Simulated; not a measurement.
Born–Oppenheimer molecular dynamics of BrH₅Sn (7 atoms, charge 0, multiplicity 1). It starts at the highest image of a converged band. Of that band: A vibrational analysis at the climbing image gives 2 clearly imaginary modes (883i, 59i cm⁻¹): a point of higher order, so a lower path passes nearby.

Computed with RKS PBE/def2-SVP.

```yaml
ensemble: NVE (velocity Verlet)
time_step: 0.5 fs
steps_asked: 200
starting_velocities_drawn_for: 100 K
seed: 11647
```

First frame:

```xyz
7
Properties=species:S:1:pos:R:3
Sn -0.185 0.000 -0.137
H -0.036 0.000 1.880
H 1.559 0.000 -0.025
H -0.687 1.495 -0.816
H -0.687 -1.495 -0.816
Br -2.745 0.000 1.389
H -0.971 0.000 1.932
```

**Question.** What does the run give?

**Answer.** All steps were run.

```
steps done                                               : 200
time covered                                             : 100 fs
mean temperature over the second half                    : 2155 K
spread of the potential energy over the second half      : 24.1 meV per atom
mean potential energy of the second half above the start : -189.7 meV per atom
```

The conserved energy stayed within 0.025 meV per atom of its start (net change 0.0067 meV per atom), so the integration is sound. The kinetic energy rose, since the run started high on the potential surface and went downhill. It ends in pieces (BrH3Sn + H2), so much of that is their flight and rotation, not heat. A run of 0.1 ps of so small a system gives no equilibrium averages. The orbitals stay closed-shell, which can raise the energy where a bond breaks towards radicals; this wasn't checked here.

**Question.** What happens to the structure?

**Answer.** Between its relaxed ends the band would form Sn1–Br6, H2–H7 and break Sn1–H2, Br6–H7. These pairs go: Sn1–Br6 2.98 → 2.31 Å, H2–H7 0.94 → 0.77 Å, Sn1–H2 2.02 → 9.31 Å, Br6–H7 1.86 → 8.72 Å. In the last frame they stand as after the step (other bonds may differ from the relaxed reactants and products). It ends as BrH3Sn + H2. Pairs count as bonded within 1.25 times the sum of covalent radii (0.12 Å more for H–H). This is one draw of velocities; another would differ in detail.

**Question.** How do temperature and energy run in time?

**Answer.** 
```csv
time (fs),T (K),potential energy less start (eV),conserved less start (meV/atom)
0,100,0.000,0.00
5,66,0.022,0.01
10,66,0.022,0.01
15,85,0.010,0.02
20,288,-0.122,0.02
25,732,-0.408,0.01
30,1311,-0.783,-0.01
35,1758,-1.071,0.00
40,2088,-1.285,0.00
45,2344,-1.450,-0.01
50,2418,-1.498,0.00
55,2384,-1.476,0.00
60,2325,-1.438,0.01
65,2331,-1.442,0.00
70,2363,-1.463,0.00
75,2322,-1.436,0.00
80,2231,-1.377,-0.01
85,2040,-1.254,0.00
90,1823,-1.114,0.00
95,1666,-1.012,0.02
100,1764,-1.075,0.01
```

Time of the run: 7.3 min on 1 thread of Arm Neoverse V2, on a shared host, peak memory 0.12 GiB.
